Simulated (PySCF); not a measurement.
osmium atom (Os), quintet (core potentials on Os); TPSS/def2-SVPD run with PySCF.

Starting point, a job that works:

The PySCF input:
```python
from pyscf import gto, scf, dft

mol = gto.Mole()
mol.atom = '''
    Os    0.000000    0.000000    0.000000
'''
mol.basis = 'def2-svpd'
mol.ecp = {'Os': 'def2-svpd'}
mol.charge = 0
mol.spin = 4
mol.verbose = 4
mol.build()

mf = dft.UKS(mol)
mf.xc = 'tpss'
mf.kernel()
```

It converges to -90.53878 Eh.

Edit:
```diff
 mf = dft.UKS(mol)
-mf.xc = 'tpss'
+mf.xc = 'tpss,'
 mf.kernel()
```

Predict the outcome of the edited job.

A comma was put behind the name, which keeps the exchange part alone. The run ends without an error, but with the wrong result: -89.94879 Eh against -90.53878 Eh for the correct input (370.2 kcal/mol). Signs: functional in use tpss, in place of tpss; <S^2> 6.02 in place of 6.01.

Edit:
```diff
 mf = dft.UKS(mol)
-mf.xc = 'tpss'
+mf.xc = ',tpss'
 mf.kernel()
```

Predict the outcome of the edited job.

A comma was put ahead of the name, which keeps the correlation part alone. The run doesn't converge: `SCF not converged.`.
